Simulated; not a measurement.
CF, charge +1, singlet, at a GFN2-xTB geometry (a state made from the parent by changing its charge); CASSCF(6,5)/6-31G run with an electronic-structure code.

The program was given this input:
Input:
```yaml
crystal:
  periodic: [false, false, false]
  atoms:
    - {symbol: C, position_ang: [-0.00000000, -0.00000000, -0.68022344]}
    - {symbol: F, position_ang: [0.00000000, 0.00000000, 0.45348229]}
basis:
  gaussian:
    orbitals: 6-31G
hamiltonian:
  xc: hf
total_charge: 1
magnetization: {spin_polarized: false}
correlation: {active_space: {window: {electrons: 6, orbitals: 5}}}
```

The log (banner, timings and long lists left out):

```
Functional definition: HF
202 factors; integrals over basis functions are off by at most 1.7e-4 eV
mean field evaluation 1: about -3717.1123 eV, gradient 5.1e1 eV
mean field evaluation 2: about -3717.1241 eV, gradient 5.0e1 eV
mean field evaluation 4: about -3721.3547 eV, gradient 1.5e0 eV
mean field evaluation 8: about -3721.3659 eV, gradient 1.5e-1 eV
mean field -3721.36598451 eV, -136.7576774982 hartree, gradient 1.3e-6 eV, S^2 0.000000; 0 other end points of the search recorded, 0 dependent functions left out
reference -3721.36598451 eV, -136.7576774982 hartree; 7, 7 occupied and 11, 11 virtual orbitals, 202 factors
state -3723.23001893 eV, -136.8261794997 hartree
Total energy: -3723.23001893 eV, -136.8261794997 hartree
```
